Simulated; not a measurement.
Br III, configuration [Ar] 3d10 4s2 4p3.

All-electron calculation, Dirac Kohn-Sham, LDA (Slater exchange, Perdew-Wang correlation), spin-unpolarised, spherical densities, point nucleus; open shells fill j = l - 1/2 first. Program: a radial shooting solver on a logarithmic mesh with Libxc functionals.

Energy parts (eV):
| part | energy |
|---|---|
| total | -70804.232 |
| kinetic | 72583.300 |
| electron-nucleus | -170340.355 |
| Hartree | 29351.063 |
| exchange-correlation | -2398.240 |

Orbitals (lengths in bohr, moments of r in powers of bohr; <r^-3> diverges for s and p1/2; r(max) is where P^2 peaks):
| orbital | occ. | eigenvalue (eV) | r(max) | <r^-3> |
|---|---|---|---|---|
| 1s1/2 | 2 | -13315.68 | 0.02795 | - |
| 2s1/2 | 2 | -1753.859 | 0.1595 | - |
| 2p1/2 | 2 | -1583.298 | 0.1252 | - |
| 2p3/2 | 4 | -1535.883 | 0.1285 | 1297 |
| 3s1/2 | 2 | -261.0616 | 0.4847 | - |
| 3p1/2 | 2 | -201.7308 | 0.4754 | - |
| 3p3/2 | 4 | -194.8804 | 0.4842 | 189.0 |
| 3d3/2 | 4 | -91.5280 | 0.4278 | 23.93 |
| 3d5/2 | 6 | -90.4377 | 0.4306 | 23.14 |
| 4s1/2 | 2 | -41.9612 | 1.385 | - |
| 4p1/2 | 2 | -28.7918 | 1.558 | - |
| 4p3/2 | 1 | -28.1284 | 1.586 | 18.41 |
| 5s1/2 | 0 | -11.9392 | 3.575 | - |
| 4d3/2 | 0 | -11.5669 | 2.376 | 1.054 |
| 4d5/2 | 0 | -11.5203 | 2.387 | 1.026 |
| 5p1/2 | 0 | -8.7690 | 4.251 | - |
| 5p3/2 | 0 | -8.6417 | 4.309 | 3.548 |
| 4f5/2 | 0 | -3.9736 | 5.761 | 0.009837 |
| 4f7/2 | 0 | -3.9735 | 5.761 | 0.009833 |

The highest occupied level is 4p3/2 at -28.128 eV. Summed over all electrons, <r^2> = 24.92 bohr^2, which gives a Langevin (diamagnetic) susceptibility term of -19.7 x 10^-6 cm^3/mol.

Timing: the run behind this needed 0.14 s of wall time on one thread (processor not recorded).
